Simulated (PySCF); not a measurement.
## Broadened absorption spectrum of CrCp(GeH3)(CO)3

Compound: CrCp(GeH3)(CO)3, C₈H₈CrGeO₃ (singlet state).
SMILES: `[O+]#[C-]->[Cr+]1234([GeH3])(<-[C-]#[O+])(<-[C-]#[O+])<-[cH]5[cH]->1[cH]->2[cH-]->3[cH]->45`

Method used: TDDFT PBE0/def2-SVPD, vertical, gas phase, core orbitals frozen in the response (PySCF 2.14.0, density-fitted response routines). Isolated species at its PBE0-D3(BJ)/def2-SVP geometry, gas phase. The PBE0/def2-SVPD calculation is non-relativistic and has no spin–orbit coupling, an omission that weighs most on germanium.

Computed states:

| state | E (eV) | f |
| --- | --- | --- |
| S1 | 3.63 | 0.0023 |
| S2 | 3.82 | 0.0028 |
| S3 | 4.00 | 0.0005 |
| S4 | 4.18 | 0.0008 |
| S5 | 4.37 | 0.0009 |
| S6 | 4.68 | 0.0002 |
| S7 | 4.74 | 0.0050 |
| S8 | 4.77 | 0.0099 |
| S9 | 4.97 | 0.015 |
| S10 | 4.99 | 0.0015 |
| S11 | 5.00 | 0.0093 |
| S12 | 5.15 | 0.0000 |
| S13 | 5.18 | 0.021 |
| S14 | 5.36 | 0.021 |
| S15 | 5.44 | 0.0081 |

Broadening: Gaussians 0.4 eV wide at half height, area fixed by f = 4.319×10⁻⁹ ∫ε dν̃. The width is an assumption, not a result. The curve ends short of the highest state used, and states not computed would add to its high-energy end.

Q: Give the broadened spectrum and its maxima.

A: 
(λ (nm), ε (L mol⁻¹ cm⁻¹)): (256.0, 2372), (259.6, 1944), (263.1, 1523), (266.7, 1119), (270.3, 774), (273.8, 516), (277.4, 334), (280.9, 227), (284.5, 167), (288.0, 140), (291.6, 129), (295.2, 128), (298.7, 133), (302.3, 144), (305.8, 162), (309.4, 186), (313.0, 214), (316.5, 243), (320.1, 270), (323.6, 291), (327.2, 304), (330.7, 308), (334.3, 301), (337.9, 284), (341.4, 261), (345.0, 231), (348.5, 200), (352.1, 167), (355.6, 136), (359.2, 107), (362.8, 82), (366.3, 61), (369.9, 44), (373.4, 31), (377.0, 22), (380.6, 15), (384.1, 10), (387.7, 6), (391.2, 4), (394.8, 2), (398.3, 1), (401.9, 1), (405.5, 1), (409.0, 0)

Maxima: 330 nm (3.76 eV), ε about 310, made up of S1 (38%) and S2 (57%) (ε in L mol⁻¹ cm⁻¹; maxima over ε = 5, shares over 10%). At its high-energy end, 4.84 eV, the curve is still rising (ε about 2400, from S7, S8, S9 and S11).

Q: Does any computed singlet lie in the visible range?

A: No computed singlet lies in the visible range (380 to 750 nm); the lowest, at 341 nm, stands 0.37 eV above its violet end (3.26 eV); a Tamm–Dancoff triplet lies at 390 nm, without intensity as long as spin–orbit coupling is left out.

Q: On this curve, what absorbance would a 10⁻⁴ mol/L sample give at 365 nm over a 1 cm path?

A: 365 nm is 3.397 eV, where ε is about 68 L mol⁻¹ cm⁻¹, so A = ε c l ≈ 0.0068 (Beer–Lambert, with the gas-phase spectrum and the assumed width).

Q: What would ε be at 3.76 eV, the highest of these maxima, with half the width (0.2 eV)?

A: About 398 L mol⁻¹ cm⁻¹ against 308, a factor of about 1.3; a lone state at its own centre would give exactly 2.

Cost: the TDDFT PBE0/def2-SVPD run behind this (21 atoms in its input) took 2.6 min on 2 threads of AMD EPYC 7B13, with a peak memory of 2.8 GiB. The host was shared with other jobs.
